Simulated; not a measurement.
Input (wB97X/def2-TZVPD):

Input:
```yaml
crystal:
  periodic: [false, false, false]
  atoms:
    - {symbol: Cl, position_ang: [-0.00000000, -0.00000000, -2.25495647]}
    - {symbol: I, position_ang: [0.00000000, 0.00000000, 0.72328792]}
basis:
  gaussian:
    orbitals: def2-TZVPD
hamiltonian:
  xc: {name: wB97X}
total_charge: -1
magnetization: {spin_polarized: true, initial_magnetization: 1}
```

Output:

```
WARN dft: RAYON_NUM_THREADS=1 ignored (pool sized by the plan → 1); use --threads N
Functional definition: wB97X
integrals: 0.05 GiB planned
732 factors; their error is unknown
integrals: 0.08 GiB planned
171 factors; integrals over basis functions are off by at most 2.9e-4 eV
mean field: 0.58 GiB planned
mean field evaluation 1: about -20627.1434 eV, gradient 9.8e0 eV
mean field evaluation 2: about -20627.3726 eV, gradient 7.6e0 eV
mean field evaluation 4: about -20627.5320 eV, gradient 4.6e-1 eV
mean field evaluation 8: about -20627.7106 eV, gradient 3.2e-1 eV
mean field evaluation 16: about -20627.7112 eV, gradient 1.6e-4 eV
mean field -20627.71119210 eV, -758.0544043449 hartree, gradient 4.4e-5 eV, S^2 0.756527; 1 other end points of the search recorded, 0 dependent functions left out
reference -20627.71115282 eV, -758.0544029015 hartree; 22, 21 occupied and 83, 84 virtual orbitals, 732 factors
Total energy: -20627.71115282 eV, -758.0544029015 hartree
```
